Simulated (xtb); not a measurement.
xtb input (GFN2-xTB):

```bash
xtb mol.xyz --gfn 2 --sp --chrg -1 --uhf 0
```
mol.xyz:
```
6

O     -0.07521364    -0.05299048    -0.00808962
B     -1.19026898    -0.82928451    -0.07769097
H     -1.64039282    -0.92466256     1.07404885
B      1.02759830     0.68983513    -0.07425823
H      0.94226991     1.87802378    -0.28278872
H      2.11318549     0.16780952     0.03320287
```

Output:

```
           -------------------------------------------------
          |                Calculation Setup                |
           -------------------------------------------------

           -------------------------------------------------
          |                 G F N 2 - x T B                 |
           -------------------------------------------------

        Reference                      10.1021/acs.jctc.8b01176
      * Hamiltonian:
        H0-scaling (s, p, d)           1.850000    2.230000    2.230000
        zeta-weighting                 0.500000
      * Dispersion:
        s8                             2.700000
        a1                             0.520000
        a2                             5.000000
        s9                             5.000000
      * Repulsion:
        kExp                           1.500000    1.000000
        rExp                           1.000000
      * Coulomb:
        alpha                          2.000000
        third order                    shell-resolved
        anisotropic                    true
        a3                             3.000000
        a5                             4.000000
        cn-shift                       1.200000
        cn-exp                         4.000000
        max-rad                        5.000000

          ...................................................
          :                      SETUP                      :
          :.................................................:
          :  # basis functions                  15          :
          :  # atomic orbitals                  15          :
          :  # shells                            9          :
          :  # electrons                        16          :
          :  max. iterations                   250          :
          :  Hamiltonian                  GFN2-xTB          :
          :  restarted?                      false          :
          :  GBSA solvation                  false          :
          :  PC potential                    false          :
          :  electronic temp.          300.0000000     K    :
          :  accuracy                    1.0000000          :
          :  -> integral cutoff          0.2500000E+02      :
          :  -> integral neglect         0.1000000E-07      :
          :  -> SCF convergence          0.1000000E-05 Eh   :
          :  -> wf. convergence          0.1000000E-03 e    :
          :  Broyden damping             0.4000000          :
          :  net charge                         -1          :
          :  unpaired electrons                  0          :
          ...................................................

 iter      E             dE          RMSdq      gap      omega  full diag
   1     -7.9992030 -0.799920E+01  0.140E+01    2.22       0.0  T
   2     -7.4031402  0.596063E+00  0.134E+01    2.71       1.0  T
   3     -7.9517158 -0.548576E+00  0.936E+00    2.22       1.0  T
   4     -8.2317625 -0.280047E+00  0.514E+00    2.63       1.0  T
   5     -8.2004844  0.312781E-01  0.437E+00    2.69       1.0  T
   6     -8.2475208 -0.470365E-01  0.218E+00    2.81       1.0  T
   7     -8.2568296 -0.930881E-02  0.153E+00    2.67       1.0  T
   8     -8.2609562 -0.412662E-02  0.111E+00    2.58       1.0  T
   9     -8.2652193 -0.426310E-02  0.119E-01    2.40       1.0  T
  10     -8.2652773 -0.580079E-04  0.182E-02    2.38       2.2  T
  11     -8.2652790 -0.167130E-05  0.551E-03    2.38       7.4  T
  12     -8.2652791 -0.721910E-07  0.215E-03    2.38      19.0  T
  13     -8.2652790  0.720914E-07  0.476E-03    2.38       8.6  T
  14     -8.2652791 -0.738724E-07  0.220E-03    2.38      18.6  T
  15     -8.2652791 -0.160607E-07  0.130E-04    2.38     312.9  T
  16     -8.2652791 -0.401865E-10  0.777E-05    2.38     525.8  T

   *** convergence criteria satisfied after 16 iterations ***

         #    Occupation            Energy/Eh            Energy/eV
      -------------------------------------------------------------
         1        2.0000           -0.4140723             -11.2675
         2        2.0000           -0.3106484              -8.4532
         3        2.0000           -0.2500839              -6.8051
         4        2.0000           -0.2413326              -6.5670
         5        2.0000           -0.2394976              -6.5171
         6        2.0000           -0.1730966              -4.7102
         7        2.0000           -0.1698991              -4.6232
         8        2.0000           -0.0072577              -0.1975 (HOMO)
         9                          0.0801272               2.1804 (LUMO)
        10                          0.1001235               2.7245
        11                          0.4424848              12.0406
        12                          0.5040811              13.7167
        13                          0.5484896              14.9252
       ...                                ...                  ...
        15                          0.9776376              26.6029
      -------------------------------------------------------------
                  HL-Gap            0.0873849 Eh            2.3779 eV
             Fermi-level            0.0364347 Eh            0.9914 eV

 SCC (total)                   0 d,  0 h,  0 min,  0.004 sec
 SCC setup                      ...        0 min,  0.000 sec (  4.668%)
 Dispersion                     ...        0 min,  0.000 sec (  2.065%)
 classical contributions        ...        0 min,  0.000 sec (  0.961%)
 integral evaluation            ...        0 min,  0.000 sec (  8.927%)
 iterations                     ...        0 min,  0.003 sec ( 65.205%)
 molecular gradient             ...        0 min,  0.001 sec ( 14.630%)
 printout                       ...        0 min,  0.000 sec (  2.818%)

         :::::::::::::::::::::::::::::::::::::::::::::::::::::
         ::                     SUMMARY                     ::
         :::::::::::::::::::::::::::::::::::::::::::::::::::::
         :: total energy              -8.211745873782 Eh    ::
         :: gradient norm              0.044749597305 Eh/a0 ::
         :: HOMO-LUMO gap              2.377863563412 eV    ::
         ::.................................................::
         :: SCC energy                -8.265279030727 Eh    ::
         :: -> isotropic ES            0.194595351158 Eh    ::
         :: -> anisotropic ES          0.001438889697 Eh    ::
         :: -> anisotropic XC         -0.003689290219 Eh    ::
         :: -> dispersion             -0.003773146646 Eh    ::
         :: repulsion energy           0.053533156945 Eh    ::
         :: add. restraining           0.000000000000 Eh    ::
         :: total charge              -1.000000000000 e     ::
         :::::::::::::::::::::::::::::::::::::::::::::::::::::

           -------------------------------------------------
          |                Property Printout                |
           -------------------------------------------------

    * Orbital Energies and Occupations

         #    Occupation            Energy/Eh            Energy/eV
      -------------------------------------------------------------
         1        2.0000           -0.4140723             -11.2675
         2        2.0000           -0.3106484              -8.4532
         3        2.0000           -0.2500839              -6.8051
         4        2.0000           -0.2413326              -6.5670
         5        2.0000           -0.2394976              -6.5171
         6        2.0000           -0.1730966              -4.7102
         7        2.0000           -0.1698991              -4.6232
         8        2.0000           -0.0072577              -0.1975 (HOMO)
         9                          0.0801272               2.1804 (LUMO)
Note: The following floating-point exceptions are signalling: IEEE_UNDERFLOW_FLAG IEEE_DENORMAL
normal termination of xtb
        10                          0.1001235               2.7245
        11                          0.4424848              12.0406
        12                          0.5040811              13.7167
        13                          0.5484896              14.9252
        14                          0.5819619              15.8360
        15                          0.9776376              26.6029
      -------------------------------------------------------------
                  HL-Gap            0.0873849 Eh            2.3779 eV
             Fermi-level            0.0364347 Eh            0.9914 eV

     #   Z          covCN         q      C6AA      α(0)
     1   8 O        1.575    -0.411    21.109     6.200
     2   5 B        1.688     0.043    43.670    13.926
     3   1 H        0.900    -0.343    31.682     8.807
     4   5 B        2.632     0.251    17.982     7.162
     5   1 H        0.922    -0.270    17.973     6.630
     6   1 H        0.922    -0.270    17.973     6.630

 Mol. C6AA /au·bohr⁶  :        860.932603
 Mol. C8AA /au·bohr⁸  :      18791.778394
 Mol. α(0) /au        :         49.354866

Wiberg/Mayer (AO) data.
largest (>0.10) Wiberg bond orders for each atom

 ---------------------------------------------------------------------------
     #   Z sym  total        # sym  WBO       # sym  WBO       # sym  WBO
 ---------------------------------------------------------------------------
     1   8 O    2.442 --     4 B    1.304     2 B    1.116
     2   5 B    2.392 --     1 O    1.116     3 H    0.825     4 B    0.418
     3   1 H    0.882 --     2 B    0.825
     4   5 B    3.562 --     1 O    1.304     5 H    0.891     6 H    0.891
                             2 B    0.418
     5   1 H    0.927 --     4 B    0.891
     6   1 H    0.927 --     4 B    0.891
 ---------------------------------------------------------------------------

Topologies differ in total number of bonds
Writing topology from bond orders to xtbtopo.mol

molecular dipole:
                 x           y           z       tot (Debye)
 q only:       -0.049      -0.145      -0.604
   full:        0.401       0.294       0.105       1.293
molecular quadrupole (traceless):
                xx          xy          yy          xz          yz          zz
 q only:       -4.586      -4.688       0.446       3.438       2.530       4.141
  q+dip:       -6.055      -7.860       0.290       0.607       0.448       5.765
   full:       -5.848      -8.060       0.588       0.529       0.213       5.260

           -------------------------------------------------
          | TOTAL ENERGY               -8.211745873782 Eh   |
          | GRADIENT NORM               0.044749597305 Eh/α |
          | HOMO-LUMO GAP               2.377863563412 eV   |
           -------------------------------------------------

------------------------------------------------------------------------
------------------------------------------------------------------------
 total:
 SCF:
```
